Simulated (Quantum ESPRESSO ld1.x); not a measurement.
The numbers below are computed, except where a source is named.
These are the eigenvalues of the occupied orbitals of an atom or ion with whole-number occupations (eV). Code: ld1.x of Quantum ESPRESSO 7.5. Model: Dirac Kohn-Sham, PBE, spin-unpolarised, spherical densities, point nucleus.

| orbital | eigenvalue |
|---|---|
| 1s1/2 | -146249 |
| 2s1/2 | -28336.1 |
| 2p1/2 | -27382.4 |
| 2p3/2 | -21212.2 |
| 3s1/2 | -7359.70 |
| 3p1/2 | -6930.31 |
| 3p3/2 | -5473.79 |
| 3d3/2 | -4828.12 |
| 3d5/2 | -4551.17 |
| 4s1/2 | -1975.34 |
| 4p1/2 | -1777.49 |
| 4p3/2 | -1380.32 |
| 4d3/2 | -1076.73 |
| 4d5/2 | -1006.81 |
| 4f5/2 | -606.746 |
| 4f7/2 | -587.208 |
| 5s1/2 | -459.441 |
| 5p1/2 | -377.721 |
| 5p3/2 | -274.054 |
| 5d3/2 | -156.701 |
| 5d5/2 | -141.474 |
| 6s1/2 | -68.5281 |
| 6p1/2 | -44.3650 |
| 6p3/2 | -28.7997 |
| 5f5/2 | -13.2768 |
| 5f7/2 | -11.1375 |
| 7s1/2 | -9.6953 |

Which element is it, and in what charge state? The configuration may be excited. Open shells, if any, fill j = l - 1/2 first.

Answer. Z = 101, mendelevium, charge +1: Md+ in [Rn] 5f13 7s1. The list shows which subshells hold electrons but not how many an open one holds; the 1s level, -5374.5 hartree, gives Z - s = 103.7 by -(Z - s)^2/2, which with screening and relativity narrows Z to a few neighbours, and the depths of the outer levels then fix element, charge and occupations together.

Cost: the run behind this took 1.4 s on one thread (processor not recorded).
